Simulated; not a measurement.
Question: Ac+, configuration [Rn] 5f1 7s1 (not the ground configuration). Calculated with a radial shooting solver on a logarithmic mesh with Libxc functionals: Dirac Kohn-Sham, BLYP, spin-unpolarised, spherical densities, finite nucleus; open shells are shared between the two j in proportion to 2j + 1; Fermi nuclear charge, rms radius 5.6697 fm. Some entries of the table are withheld. Estimate them.

orbital      occ.  eigenvalue (eV)  <r^2> (bohr^2)
1s1/2           2              (1)       0.0002874
2s1/2           2        -19693.51             (2)
2p1/2           2        -18985.59        0.002950
2p3/2           4        -15735.26        0.004120
3s1/2           2        -4911.434         0.02752
3p1/2           2        -4586.317         0.02479
3p3/2           4        -3844.193         0.03097
3d3/2           4        -3316.887             (3)
3d5/2           6        -3163.739             (4)
4s1/2           2        -1221.420          0.1288
4p1/2           2        -1075.822          0.1290
4p3/2           4        -885.7088          0.1576
4d3/2           4        -650.3305          0.1587
4d5/2           6        -615.0817          0.1680
4f5/2           6        -306.5866          0.1666
4f7/2           8        -297.7103          0.1714
5s1/2           2        -263.5878          0.5720
5p1/2           2              (5)          0.6289
5p3/2           4              (6)          0.7714
5d3/2           4         -85.8702           1.022
5d5/2           6         -79.7263           1.088
6s1/2           2         -43.8328           2.923
6p1/2           2         -28.8656           3.776
6p3/2           4         -22.3995           4.869
7s1/2           1          -8.2198           19.07
5f5/2    0.428571          -3.8002           7.103
5f7/2    0.571429          -3.4462           8.318

Answer: 
(1) 1s1/2 eigenvalue (eV): -106768.8
(2) 2s1/2 <r^2> (bohr^2): 0.004257
(3) 3d3/2 <r^2> (bohr^2): 0.02334
(4) 3d5/2 <r^2> (bohr^2): 0.02500
(5) 5p1/2 eigenvalue (eV): -208.6878
(6) 5p3/2 eigenvalue (eV): -166.0342

Run time: the calculation behind this took 0.28 s of wall time on one thread (processor not recorded).
